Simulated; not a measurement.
Reaction (ligand exchange at a B–C bond): `BC(O)(F)Cl` + `O[SiH](S)Cl` → `BO[SiH](S)Cl` + `OC(F)Cl`

Isolated molecules relaxed with PBE0-D4/def2-TZVP; ΔE leaves out vibrations. CBS: MP2 limit from def2 TZ/QZ plus the TZ coupled-cluster correction, frozen cores. Functionals use def2-TZVPP. Each species was taken in one conformer, which may not be the lowest. Close contacts that the SMILES don't draw, and that count in the energies: O···B 1.81 Å in `BC(O)(F)Cl`.

CCSD(T)/CBS gives -38.2 kcal/mol.

Question: Another level gave -39.6 kcal/mol. Which?
A. HF/def2-TZVPP
B. B2PLYP/def2-TZVPP
C. PBE0/def2-TZVPP
D. PBE-D4/def2-TZVPP

Answer: B. B2PLYP -39.6, PBE0 -36.9, HF/def2-TZVPP -48.4, PBE-D4 -34.6 kcal/mol.

Largest T1 diagnostic among the species: 0.013.

In def2-TZVPP, CCSD(T) changes the Hartree–Fock value by +10.1 kcal/mol (the triples alone add +1.3 kcal/mol) and MP2 changes it by +10.4 kcal/mol. From PBE to PBE0 (25 % exact exchange), in def2-TZVPP and without D4, ΔE moves by −2.3 kcal/mol.

CCSD(T)/CBS has its own doubt, a few kJ/mol and more with outer-core shells, so smaller differences from it don't rank the levels.

Wall-clock times of runs on species here (6 to 9 atoms): PBE-D4/def2-TZVPP single point (4 runs), 0.95 to 3.3 s each on 2 to 4 threads; PBE0-D4/def2-TZVP vibrational analysis (3 runs), 47 s to 2.6 min each on 2 threads. They ran on various AMD EPYC and Arm Neoverse processors. The hosts were shared, and the program was a development build.
